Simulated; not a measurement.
H6OSSiSn (`O[SiH](S)[SnH3]`). The species carries charge 0 and has multiplicity 1. Sn: def2 effective core potential.

Z-matrix (Å, degrees):
```
Si
S 1 2.126
Sn 1 2.571 2 110.5
O 1 1.650 2 109.1 3 -122.5
H 1 1.488 2 102.9 3 119.0
H 2 1.344 1 95.1 3 50.7
H 3 1.709 1 109.7 2 -43.2
H 3 1.713 1 111.5 2 -162.3
H 3 1.706 1 111.4 2 76.8
H 4 0.959 1 117.5 2 164.6
```

(1) List the harmonic frequencies (cm⁻¹, unscaled) at PBE0-D4/def2-TZVP. (An estimate is asked.)

(2) Is this a minimum?

(3) Give the ideal-gas thermochemistry at 298.15 K and 1 bar (rigid rotor, harmonic oscillator; point group C1, symmetry number 1).

(4) Rotational constants (cm⁻¹)?

## Answers

(1) The calculation gave: 71, 87, 127, 151, 219, 245, 309, 378, 398, 521, 642, 675, 728, 729, 793, 820, 850, 907, 1916, 1931, 1944, 2204, 2708, 3908.

(2) Yes, all 24 modes are real.

(3) Zero-point energy 139.1 kJ/mol; H(298) − E = 164.5 kJ/mol; entropy 393.5 J/(mol·K), of which translation 175.0, rotation 121.3, vibration 97.2; G(298) − E = 47.2 kJ/mol. Modes under 100 cm⁻¹ are hindered rotations or soft bends, so the harmonic entropy is rough.

(4) 0.1271, 0.03351, 0.02808.

Wall times of runs on this molecule (10 atoms): PBE0-D4/def2-TZVP relaxation, 23 s; PBE0-D4/def2-TZVP vibrational analysis, 64 s. They ran on 4 threads of AMD EPYC 9R45. The hosts were shared, and the program was a development build.
